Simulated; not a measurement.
```yaml
crystal:
  periodic: [false, false, false]
  atoms:
    - {symbol: C, position_ang: [-1.411833, 1.068657, 0.608941]}
    - {symbol: C, position_ang: [-0.160273, 0.274122, 0.819101]}
    - {symbol: Al, position_ang: [1.675171, 0.888103, 0.558512]}
    - {symbol: O, position_ang: [0.442577, -0.116931, -0.543959]}
    - {symbol: Si, position_ang: [0.122612, -1.599394, -1.232788]}
    - {symbol: H, position_ang: [-1.791471, 1.373201, 1.588570]}
    - {symbol: H, position_ang: [-2.205841, 0.502697, 0.108556]}
    - {symbol: H, position_ang: [-1.219874, 1.977173, 0.034214]}
    - {symbol: H, position_ang: [-0.335333, -0.657148, 1.364049]}
    - {symbol: H, position_ang: [1.905476, 2.342776, -0.030323]}
    - {symbol: H, position_ang: [2.863723, -0.048457, 1.039663]}
    - {symbol: H, position_ang: [0.527773, -2.677680, -0.297130]}
    - {symbol: H, position_ang: [0.906977, -1.661588, -2.486847]}
    - {symbol: H, position_ang: [-1.332584, -1.694832, -1.501460]}
basis:
  gaussian: {orbitals: cc-pVTZ}
hamiltonian: {xc: {name: BLYP}}
output: {forces: true}
```

```sh
$ dft run in.yaml --threads 4 --pin off --events-out ev --progress --plain --max-ram 10444MiB
```

It prints (some lines left out):

```
Functional definition: BLYP
1583 factors; their error is unknown
mean field evaluation 1: about -18729.2602 eV, gradient 7.8e1 eV
mean field evaluation 2: about -18678.9640 eV, gradient 1.6e2 eV
mean field evaluation 4: about -18742.1265 eV, gradient 1.8e1 eV
mean field evaluation 8: about -18742.7601 eV, gradient 2.9e-1 eV
mean field evaluation 16: about -18742.7093 eV, gradient 5.9e-3 eV
mean field -18742.70928014 eV, -688.7818617806 hartree, gradient 1.3e-5 eV, S^2 0.000000; 0 other end points of the search recorded, 0 dependent functions left out
reference -18742.70973749 eV, -688.7818785877 hartree; 28, 28 occupied and 256, 256 virtual orbitals, 1583 factors
Total energy: -18742.70973749 eV, -688.7818785877 hartree
Atom 0 at    -1.411833     1.068657     0.608941 Å, force    -0.223777     0.150263     0.009230 eV/Å
Atom 1 at    -0.160273     0.274122     0.819101 Å, force    -0.184838     0.017309     0.678207 eV/Å
Atom 2 at     1.675171     0.888103     0.558512 Å, force     0.501607     0.286106     0.188990 eV/Å
Atom 3 at     0.442577    -0.116931    -0.543959 Å, force     0.254276     0.303812    -0.487672 eV/Å
Atom 4 at     0.122612    -1.599394    -1.232788 Å, force    -0.123073    -0.701202    -0.387262 eV/Å
Atom 5 at    -1.791471     1.373201     1.588570 Å, force    -0.087798     0.059756     0.144218 eV/Å
Atom 6 at    -2.205841     0.502697     0.108556 Å, force    -0.146647    -0.056265    -0.068944 eV/Å
Atom 7 at    -1.219874     1.977173     0.034214 Å, force    -0.009612     0.138518    -0.076886 eV/Å
Atom 8 at    -0.335333    -0.657148     1.364049 Å, force    -0.032045    -0.083271     0.091535 eV/Å
Atom 9 at     1.905476     2.342776    -0.030323 Å, force     0.020401     0.049546    -0.024762 eV/Å
Atom 10 at     2.863723    -0.048457     1.039663 Å, force     0.051990    -0.023995     0.014997 eV/Å
Atom 11 at     0.527773    -2.677680    -0.297130 Å, force     0.023297    -0.099973     0.048011 eV/Å
Atom 12 at     0.906977    -1.661588    -2.486847 Å, force     0.053031    -0.011827    -0.096357 eV/Å
Atom 13 at    -1.332584    -1.694832    -1.501460 Å, force    -0.096812    -0.028779    -0.033305 eV/Å
Dipole moment:    -0.417187    -0.282439    -0.060891 e Å
```

Hardware: 4 threads of an Arm Neoverse V1 on a shared host. Wall time 3.7 s, peak host memory 0.41 GiB.
